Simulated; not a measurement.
Results of a calculation; reference values are marked as such.
Species: Ti. Configuration: [Ar] 3d2 4s2.

Code: a radial shooting solver on a logarithmic mesh with Libxc functionals. Model: non-relativistic Kohn-Sham, LDA (Slater exchange, Perdew-Wang correlation), spin-polarised, spherical densities, point nucleus; open shells are filled with parallel spins first.

Energy parts (eV):
| part | energy |
|---|---|
| total | -23056.082 |
| kinetic | 23022.957 |
| electron-nucleus | -54665.384 |
| Hartree | 9670.637 |
| exchange-correlation | -1084.292 |

Orbitals (lengths in bohr, moments of r in powers of bohr; <r^-3> diverges for s and p1/2):
orbital  occ.  eigenvalue (eV)  <r^-3>      <r>     <r^2>
1s up       1        -4823.704       -  0.07031  0.006634
1s down     1        -4823.706       -  0.07031  0.006634
2s up       1        -529.5071       -   0.3287    0.1277
2s down     1        -528.9012       -   0.3284    0.1275
2p up       3        -443.1124   257.3   0.2915    0.1048
2p down     3        -442.6432   257.7   0.2912    0.1046
3s up       1         -62.0451       -    1.016     1.193
3s down     1         -60.3763       -    1.017     1.195
3p up       3         -39.3178   29.90    1.090     1.401
3p down     3         -37.6754   29.75    1.092     1.409
3d up       2          -5.1636   2.001    1.565     3.296
3d down     0          -3.7468   1.889    1.666     3.848
4s up       1          -4.7526       -    3.452     13.74
4s down     1          -4.2682       -    3.600     14.97

The highest occupied level is 4s down at -4.268 eV. Spin moment in Bohr magnetons: 2. Virial ratio -V/T = 2.00144. For comparison, the ionisation energy in NIST's Atomic Spectra Database is 6.828 eV (measured). In exact Kohn-Sham theory the highest level is minus the ionisation energy, but local and semilocal functionals leave it too shallow, through self-interaction and a potential that decays too fast; potentials with the right tail come closer. The spin density at the nucleus is 0.0456 e/bohr^3 (1s -0.0058, 2s -0.4406, 3s 0.1142, 4s 0.3778), a Fermi contact field of 2.39 T. Summed over all electrons, <r^2> = 47.02 bohr^2, which gives a Langevin (diamagnetic) susceptibility term of -37.2 x 10^-6 cm^3/mol. The electron density at the nucleus is 7102 e/bohr^3. The density falls to 0.001 e/bohr^3 at r = 4.84 bohr.

Cost: the calculation behind this took 0.18 s of wall time on one thread (processor not recorded).
